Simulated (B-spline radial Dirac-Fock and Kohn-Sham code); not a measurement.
Level of theory: multi-electron Dirac-Fock with separately optimised hole states, Breit and Lamb-shift corrections added in first order; a B-spline atomic structure program. Correlation and solid-state effects are left out.

Question: An atom or ion in its tabulated ground configuration has these computed binding energies (the last is its least bound level). Which is it?

```
level  binding energy (eV)
   1s             179032.0
   2s              40602.7
2p1/2              39583.3
2p3/2              30810.7
3p3/2              12115.4
3d3/2              11463.2
   4s               7343.6
```

Answer: Hs⁷⁹⁺: Z = 108 with 29 electrons, [Ar] 3d10 4s1. The hydrogen-like estimate √(E/Ry) = 114.7 for the K level lies 6.7 above Z (screening lowers it, relativity raises it); the outermost level, at 7343.6 eV, points to the charge.

Question: Identify the element and charge state from the binding energies below (tabulated ground configuration; the least bound level is included).

```csv
level,binding energy (eV)
K,117649.2
L1,23820.8
M1,7580.0
M2,7215.6
N4,2560.3
N5,2506.4
"N6,7",2205.7
```

Answer: U⁴⁵⁺: Z = 92 with 47 electrons, [Kr] 4d10 4f1. The hydrogen-like estimate √(E/Ry) = 93.0 for the K level lies 1.0 above Z (screening lowers it, relativity raises it); the outermost level, at 2205.7 eV, points to the charge.

Question: Identify the element and charge state from the binding energies below (tabulated ground configuration; the least bound level is included).

| level | binding energy (eV) |
| --- | --- |
| K | 118717.0 |
| L2 | 26295.7 |
| L3 | 22655.2 |
| M1 | 10561.3 |
| M2 | 10255.8 |
| M3 | 9299.0 |
| M4,5 | 8841.1 |

Answer: Pa⁷²⁺: Z = 91 with 19 electrons, [Ar] 3d1. The hydrogen-like estimate √(E/Ry) = 93.4 for the K level lies 2.4 above Z (screening lowers it, relativity raises it); the outermost level, at 8841.1 eV, points to the charge.

Question: Identify the element and charge state from the binding energies below (tabulated ground configuration; the least bound level is included).

| level | binding energy (eV) |
| --- | --- |
| K | 117216.9 |
| M1 | 7141.2 |
| M4 | 5316.7 |
| M5 | 5138.6 |
| N1 | 2899.5 |
| N3 | 2474.3 |
| N6,7 | 1834.6 |

Answer: U⁴⁰⁺: Z = 92 with 52 electrons, [Kr] 4d10 4f6. The hydrogen-like estimate √(E/Ry) = 92.8 for the K level lies 0.8 above Z (screening lowers it, relativity raises it); the outermost level, at 1834.6 eV, points to the charge.
